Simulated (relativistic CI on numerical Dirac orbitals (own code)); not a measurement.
## Inner-shell lines of Er XLVI

Calculated at this level of theory: Dirac-Coulomb-Breit CI, orbitals from a KLI potential per configuration, model QED, valence Slater integrals scaled by 0.9 (own radial code, finite nucleus).

CI space (outside the closed core 2s2 2p6 3s2 3p6): 1s2.3d5, 1s.3d5.4p. Levels of other configurations are missing.

The table holds the strongest lines. The upper levels have an inner-shell vacancy. Auger decay, open to those above the ionisation limit, is not computed, and radiative decays to configurations outside the model are missing too. Absolute energies can be off by a few tenths of a per cent, and at this charge the scaling can make term splittings too narrow, so close lines can change order. LS names give the leading component, which can be well under half, for lower levels too. Brackets number the levels in order of energy.

```
 E (eV)                     Upper                 Lower   A (s⁻¹)  gA (s⁻¹)
57974.2    1s.3d5.4p 4D°_7/2 [81]    1s2.3d5 4P_5/2 [1]  1.12e+15  8.96e+15
57977.5   1s.3d5.4p 4F°_9/2 [163]    1s2.3d5 4G_7/2 [3]  8.86e+14  8.86e+15
57977.8   1s.3d5.4p 2G°_9/2 [204]    1s2.3d5 2F_7/2 [9]  1.07e+15  1.07e+16
57978.1  1s.3d5.4p 2H°_11/2 [180]    1s2.3d5 4G_9/2 [6]  9.82e+14  1.18e+16
57979.0  1s.3d5.4p 4G°_11/2 [172]   1s2.3d5 2H_11/2 [4]  6.98e+14  8.37e+15
57980.6  1s.3d5.4p 4H°_11/2 [279]   1s2.3d5 4G_9/2 [14]  8.73e+14  1.05e+16
57980.7  1s.3d5.4p 4H°_13/2 [272]  1s2.3d5 2I_11/2 [12]  9.68e+14  1.36e+16
57981.0  1s.3d5.4p 4G°_11/2 [317]   1s2.3d5 2H_9/2 [19]  1.02e+15  1.22e+16
57981.0  1s.3d5.4p 2K°_15/2 [288]  1s2.3d5 2I_13/2 [15]  9.90e+14  1.58e+16
57981.3  1s.3d5.4p 2I°_13/2 [291]  1s2.3d5 2I_13/2 [15]  9.67e+14  1.35e+16
57981.7   1s.3d5.4p 2G°_9/2 [358]   1s2.3d5 2G_9/2 [25]  8.92e+14  8.92e+15
57981.8  1s.3d5.4p 2H°_11/2 [359]   1s2.3d5 2G_9/2 [25]  1.01e+15  1.22e+16
57981.8   1s.3d5.4p 2G°_9/2 [349]   1s2.3d5 2G_7/2 [23]  9.99e+14  9.99e+15
57981.9   1s.3d5.4p 2H°_9/2 [330]   1s2.3d5 2G_7/2 [20]  9.17e+14  9.17e+15
57982.7   1s.3d5.4p 4F°_9/2 [396]   1s2.3d5 2F_7/2 [29]  9.38e+14  9.38e+15
57982.8   1s.3d5.4p 2G°_7/2 [385]   1s2.3d5 2F_5/2 [28]  1.05e+15  8.43e+15
57983.5  1s.3d5.4p 2H°_11/2 [402]  1s2.3d5 2H_11/2 [30]  8.80e+14  1.06e+16
57983.7  1s.3d5.4p 2I°_13/2 [403]  1s2.3d5 2H_11/2 [30]  6.13e+14  8.59e+15
57983.8  1s.3d5.4p 2H°_11/2 [417]   1s2.3d5 2G_9/2 [32]  9.69e+14  1.16e+16
57986.4   1s.3d5.4p 2H°_9/2 [435]   1s2.3d5 2G_7/2 [34]  9.32e+14  9.32e+15
```

Cost: the calculation behind this took 0.49 s (wall time) on one thread (processor not recorded).
